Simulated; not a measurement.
Reaction (formal exchange of groups at a C–C bond): `OCCCCl` + `CN[SiH3]` → `CN[SiH2]CCl` + ethanol

Gas-phase electronic energies from the program, PBE0-D4/def2-TZVP geometries. CCSD(T)/CBS adds triple-zeta CCSD(T) − MP2 to the extrapolated MP2 energy (def2 sets, frozen cores). Functionals use def2-TZVPP. Each species was taken in one conformer, which may not be the lowest.

`OCCCCl`:

```xyz
12

O     0.192    1.160    1.855
C    -0.344    0.230    0.937
C     0.540    0.238   -0.288
C     0.152   -0.788   -1.324
Cl   -1.463   -0.471   -2.029
H    -0.412    1.243    2.596
H    -0.366   -0.782    1.368
H    -1.370    0.494    0.655
H     1.569    0.023    0.024
H     0.541    1.237   -0.730
H     0.109   -1.793   -0.903
H     0.851   -0.789   -2.159
```

`CN[SiH3]`:

Z-matrix (Å, degrees):
```
C
N 1 1.447
H 1 1.093 2 109.5
H 1 1.094 2 110.9 3 -117.8
H 1 1.098 2 113.8 3 120.2
Si 2 1.716 1 123.0 3 -36.9
H 2 1.007 1 113.6 3 170.5
H 6 1.486 2 107.4 1 175.3
H 6 1.488 2 108.6 1 55.3
H 6 1.496 2 115.3 1 -64.3
```

`CN[SiH2]CCl`:

Z-matrix (Å, degrees):
```
C
N 1 1.448
H 1 1.098 2 113.5
H 1 1.094 2 111.0 3 -121.9
H 1 1.093 2 109.5 3 120.2
Si 2 1.708 1 123.3 3 -85.9
H 2 1.008 1 113.5 3 66.1
C 6 1.890 2 114.9 1 66.0
H 6 1.483 2 108.1 1 -173.8
H 6 1.491 2 108.7 1 -52.2
Cl 8 1.789 6 109.4 2 57.7
H 8 1.091 6 112.3 2 -61.2
H 8 1.091 6 112.1 2 176.9
```

`CCO`:

Z-matrix (Å, degrees):
```
C
C 1 1.513
H 1 1.092 2 110.6
H 1 1.093 2 110.8 3 120.4
H 1 1.095 2 111.1 3 -120.1
O 2 1.413 1 112.9 3 56.8
H 2 1.099 1 110.2 3 -178.8
H 2 1.093 1 110.3 3 -60.9
H 6 0.961 2 108.2 1 58.8
```

```
      species  PBE-D4 energy (Eh)
     `OCCCCl`          -653.61859
   `CN[SiH3]`          -386.33394
`CN[SiH2]CCl`          -885.05451
        `CCO`          -154.91192
```

**Question.** Work out ΔE.

**Answer.** ΔE = (-885.05451) + (-154.91192) − (-653.61859) − (-386.33394) = -0.01390 Eh = -8.7 kcal/mol. CCSD(T)/CBS gives -8.0 kcal/mol.

Largest T1 diagnostic among the species: 0.010.

In def2-TZVPP, CCSD(T) changes the Hartree–Fock value by −0.9 kcal/mol (the triples alone add −0.1 kcal/mol) and MP2 changes it by −1.1 kcal/mol.

Wall-clock times of runs on species here (9 to 13 atoms): PBE-D4/def2-TZVPP single point (4 runs), 2.1 to 4.6 s each on 2 to 4 threads; PBE0-D4/def2-TZVPP single point (4 runs), 2.2 to 5.5 s each on 2 to 4 threads; PBE0-D4/def2-TZVP relaxation (4 runs), 14 to 42 s each on 2 to 4 threads; PBE0-D4/def2-TZVP vibrational analysis (2 runs), 63 s to 2.8 min each on 2 threads; CCSD(T)/def2-TZVPP single point (4 runs), 30 s to 4.4 min each on 2 to 4 threads. The processor was Arm Neoverse V1 (where recorded). Some hosts were shared, so the times are rough. The program was a development build.
